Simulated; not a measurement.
Isolated molecules relaxed with PBE0-D4/def2-TZVP; ΔE leaves out vibrations. CBS: MP2 limit from def2 TZ/QZ plus the TZ coupled-cluster correction, frozen cores. This one scheme is used for every species. Functionals use def2-TZVPP. B3LYP here is the variant with VWN-RPA as its local correlation; programs differ in this. One conformer a species, not always the lowest.

Consider the formal hydrolysis of the Al–Si bond: `C[Si](O)(F)[AlH][OH]` + H₂O → `[OH][AlH][OH]` + `C[SiH](O)F`.

CCSD(T)/CBS gives -1.61 eV.

(1) Another level gave -1.45 eV. Which?
A. B3LYP-D4/def2-TZVPP
B. PBE0-D4/def2-TZVPP
C. B3LYP/def2-TZVPP
D. PBE0/def2-TZVPP

Largest T1 diagnostic among the species: 0.013.

Answers

(1) B. PBE0-D4 -1.45, B3LYP-D4 -1.60, B3LYP -1.67, PBE0 -1.49 eV.

In def2-TZVPP, CCSD(T) changes the Hartree–Fock value by +0.20 eV (the triples alone add +0.03 eV) and MP2 changes it by +0.09 eV. From PBE to PBE0 (25 % exact exchange), in def2-TZVPP and without D4, ΔE moves by −0.06 eV.

CCSD(T)/CBS has its own doubt, a few kJ/mol and more with outer-core shells, so smaller differences from it don't rank the levels.

Wall times of runs on species here: PBE0-D4/def2-TZVP relaxation (4 runs), 0.8 to 39 s each. They ran on 2 to 4 threads of AMD EPYC 7R13 or Intel Xeon 6975P-C (where recorded), plus one NVIDIA H100 GPU for one of the runs. Some shared hosts and GPUs; development build.
